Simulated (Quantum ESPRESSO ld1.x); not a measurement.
All-electron atom: Lr2+ in [Hg] 5f14 6p5 7s1 6f1 (not the ground configuration). All-electron calculation, scalar-relativistic Kohn-Sham, LDA (Slater exchange, Perdew-Wang correlation), spin-polarised, spherical densities, point nucleus; open shells are filled with parallel spins first. Program: ld1.x of Quantum ESPRESSO 7.5. Some entries of the table are withheld. Estimate them.

orbital,occ.,eigenvalue (hartree),<r> (bohr)
1s up,1,-5669.10,0.01138
1s down,1,-5669.10,0.01138
2s up,1,-1109.99,0.04778
2s down,1,-1109.99,0.04778
2p up,3,-876.379,0.04635
2p down,3,-876.377,0.04635
3s up,1,-290.566,0.1239
3s down,1,-290.565,0.1239
3p up,3,-227.435,0.1312
3p down,3,-227.434,0.1312
3d up,5,-182.721,0.1202
3d down,5,-182.720,0.1202
4s up,1,-79.3332,0.2655
4s down,1,-79.3311,0.2655
4p up,3,-58.8565,0.2919
4p down,3,-58.8542,0.2919
4d up,5,-41.8266,0.3014
4d down,5,-41.8241,0.3014
4f up,7,-24.9257,0.2898
4f down,7,-24.9234,0.2898
5s up,1,-19.3009,0.5339
5s down,1,-19.2967,0.5339
5p up,3,-12.6597,0.6103
5p down,3,-12.6553,0.6102
5d up,5,-6.73661,0.7022
5d down,5,-6.73016,0.7018
6s up,1,-3.55389,1.163
6s down,1,-3.52959,1.161
6p up,3,-2.00399,(1)
6p down,2,-1.97103,(2)
5f up,7,-1.36317,0.9748
5f down,7,-1.34745,0.9690
7s up,1,(3),2.788
7s down,0,(4),2.789
6f up,1,(5),5.130
6f down,0,(6),5.627

Answer. 
(1) 6p up <r> (bohr): 1.469
(2) 6p down <r> (bohr): 1.463
(3) 7s up eigenvalue (hartree): -0.85158
(4) 7s down eigenvalue (hartree): -0.79942
(5) 6f up eigenvalue (hartree): -0.24822
(6) 6f down eigenvalue (hartree): -0.21357

The calculation behind this took 1.3 s (wall time) on one thread (processor not recorded).
